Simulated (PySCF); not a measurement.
Ligand exchange on a metal centre used in film growth or etching (Zn CH3-N(CH3)2). Isolated molecules, 0 K electronic values unless said otherwise. One relaxed conformer stands for each flexible species; it need not be the lowest.

The charge on the central atom (Mulliken) from two functionals at the same geometries (BP86-D3(BJ)/def2-SVP), both in PySCF: PBE-D3(BJ)/def2-TZVP and B3LYP-D3(BJ)/def2-TZVP. B3LYP has the VWN-RPA correlation part, as in Gaussian. 

```tsv
species	PBE-D3(BJ)/def2-TZVP (e)	B3LYP-D3(BJ)/def2-TZVP (e)
0 of 2 CH3 replaced by N(CH3)2 ([Zn(CH3)2])	0.31	0.39
1 of 2 CH3 replaced by N(CH3)2	0.18	0.29
2 of 2 CH3 replaced by N(CH3)2 ([Zn(N(CH3)2)2])	0.05	0.18
```

Over these rows, drawn at random from the members with no instability flagged (it was tested for open shells, ions and some series alone), PBE minus B3LYP-D3(BJ): mean -0.11 e, from -0.13 e to -0.08 e.
